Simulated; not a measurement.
C3HF5O, SMILES `FC(F)C1(F)OC1(F)F`. Total charge 0; spin multiplicity 1.

Z-matrix (Å, degrees):
```
C
F 1 1.345
C 1 1.512 2 109.2
F 1 1.347 2 108.5 3 118.7
H 1 1.093 2 109.3 3 -121.9
F 3 1.329 1 113.1 2 57.1
O 3 1.424 1 115.5 2 -78.5
C 3 1.450 1 123.8 2 -144.2
F 8 1.318 3 121.7 1 -154.2
F 8 1.326 3 123.0 1 -3.5
```

Q: List the harmonic frequencies (cm⁻¹, unscaled) at PBE0-D4/def2-TZVP. (An estimate is asked.)

A: The calculation gave: 56, 127, 164, 257, 277, 318, 420, 530, 546, 569, 616, 746, 824, 864, 1078, 1152, 1159, 1176, 1282, 1315, 1374, 1423, 1593, 3111.

Q: Is this a minimum?

A: Yes, all 24 modes are real.

Q: Give the ideal-gas thermochemistry at 298.15 K and 1 bar (rigid rotor, harmonic oscillator; point group C1, symmetry number 1).

A: Zero-point energy 125.5 kJ/mol; H(298) − E = 148.0 kJ/mol; entropy 369.4 J/(mol·K), of which translation 171.2, rotation 120.8, vibration 77.5; G(298) − E = 37.9 kJ/mol. Modes under 100 cm⁻¹ are hindered rotations or soft bends, so the harmonic entropy is rough.

Q: And at 400, 500, 600, 800 and 1000 K?

A: 
| T (K) | H − E (kJ/mol) | S (J/mol/K) | G − E (kJ/mol) |
| --- | --- | --- | --- |
| 400 | 161.3 | 407.4 | -1.7 |
| 500 | 176.3 | 440.9 | -44.1 |
| 600 | 192.9 | 471.2 | -89.8 |
| 800 | 229.6 | 523.8 | -189.4 |
| 1000 | 269.2 | 567.9 | -298.7 |

Wall times of runs on this molecule (10 atoms): PBE0-D4/def2-TZVP relaxation, 7 s; PBE0-D4/def2-TZVP vibrational analysis, 53 s. They ran on one NVIDIA H100 GPU, with 3 threads (processor not recorded). Some GPUs were shared, and the program was a development build.
